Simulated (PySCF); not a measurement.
CH6AlO4Si (SMILES [CH3][Al][O][Si](O)(O)O), doublet, geometry from GFN2-xTB (such geometries of metal compounds can be far from the true shape) (the spin is typed, not shown lowest); MP2/STO-3G in PySCF.

Starting point, a job that works:

Input for PySCF:
```python
from pyscf import gto, scf, mp

mol = gto.M(
    atom='''
Al   -0.855922    1.614035    1.172263
C    -2.884066    1.744809    1.238651
H    -3.344572    0.872866    1.710662
H    -3.329378    1.847849    0.245586
H    -3.171159    2.622975    1.821002
O     0.009935    0.450993    0.327011
Si    0.767371   -0.730011   -0.524376
O     0.592605   -2.150064    0.233932
O     2.344548   -0.388112   -0.655968
O     0.128881   -0.842499   -2.008105
H    -0.264083   -2.565484    0.221800
H     2.884467   -0.427051    0.127570
H     0.305172   -0.144860   -2.631644
''',
    basis='sto-3g',
    charge=0,
    spin=1,
    verbose=4,
)

mf = scf.UHF(mol)
mf.kernel()

pt = mp.MP2(mf)
pt.kernel()
print('E(MP2) = %.10f' % pt.e_tot)
```

It converges to -861.20855 Eh.

Edit:
```diff
 mf = scf.UHF(mol)
-mf.kernel()
```

Question: Predict the outcome of the edited job.

Answer: The SCF wasn't run ahead of the correlated step. The program accepts it and gives the same energy as the correct input, -861.20855 Eh, so here the slip does no harm.

Edit:
```diff
-pt = mp.MP2(mf)
+pt = mp.MP2(mf, frozen=30)
 pt.kernel()
```

Question: What does the program do after this edit?

Answer: frozen counts orbitals, not electrons: given the number of core electrons, 30, it freezes the 30 lowest orbitals of each spin, most of the valence shell included. The run ends without an error, but with the wrong result: -860.99209 Eh against -861.20855 Eh for the correct input (135.8 kcal/mol). Signs: MP2 correlation energy -0.0256 Eh in place of -0.2420 Eh.

Edit:
```diff
     charge=0,
-    spin=1,
+    spin=3,
 )
```

Question: What happens when this is run?

Answer: The spin was typed as 3, another state of the same parity. The run ends without an error, but with the wrong result: -860.90609 Eh against -861.20855 Eh for the correct input (189.8 kcal/mol). Signs: electrons (alpha, beta) 37, 34 in place of 36, 35; <S^2> 3.77 in place of 0.76; MP2 correlation energy -0.2367 Eh in place of -0.2420 Eh.
